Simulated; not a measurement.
A structure relaxed at PBE-D4/def2-SVP, charge 0, triplet:

Cartesian coordinates in Å:
```
C -0.852 -2.659 -1.097
C 0.527 2.066 2.108
C -0.420 1.740 -2.630
C 0.947 1.749 -2.979
C 1.967 1.116 -2.238
C 0.564 -1.510 2.116
C -0.794 -1.469 2.505
C -1.802 -0.781 1.792
Ni 0.085 0.155 -0.266
O 0.076 -1.626 -1.426
O 0.146 2.030 0.733
O -0.971 1.188 -1.628
O 1.859 0.445 -1.166
O 1.103 -0.949 1.113
O -1.680 -0.121 0.715
H 0.983 -1.919 -1.206
H -0.708 -3.545 -1.753
H -1.863 -2.247 -1.271
H -0.778 -2.971 -0.033
H -0.806 2.240 0.651
H 0.463 3.101 2.509
H 1.578 1.729 2.157
H -0.090 1.387 2.736
H -1.108 2.291 -3.322
H 1.238 2.288 -3.893
H 3.006 1.213 -2.648
H 1.249 -2.107 2.774
H -1.084 -2.006 3.419
H -2.834 -0.827 2.229
```

**Question.** Give its formula, name or SMILES and point group.

**Answer.** trans-Ni(MeOH)2(malonaldehydate)2 (C₈H₁₄NiO₆). Point group C2 (tolerance 0.1 Å).

**Question.** Summarise the bond lengths by kind (pairs closer than 1.2 times the sum of covalent radii, bridged metal pairs left out).

**Answer.** 6 × C–O 1.27 to 1.43 Å; 6 × Ni–O 2.01 to 2.13 Å; 4 × C–C 1.41 Å; 12 × C–H 1.10 to 1.12 Å; 2 × H–O 0.98 Å. The metal has 6 neighbours: O 2.13 Å, O 2.13 Å, O 2.01 Å, O 2.01 Å, O 2.04 Å, O 2.04 Å.

Another isomer (triplet) lies 0.04 eV lower at PBE-D4/def2-SVP; other spin states weren't run for this one.

Time and hardware: the PBE-D4/def2-SVP relaxation behind this (29 atoms in its input) took 19 s of wall time on one NVIDIA H100 GPU, with 2 threads of AMD EPYC 7R13. Command: `dft run in.yaml --threads 2 --pin off --events-out ev --progress --plain --max-ram 22528MiB --backend cuda --devices 0, --max-vram 18GiB`. The host and GPU were shared, and the program was a development build.
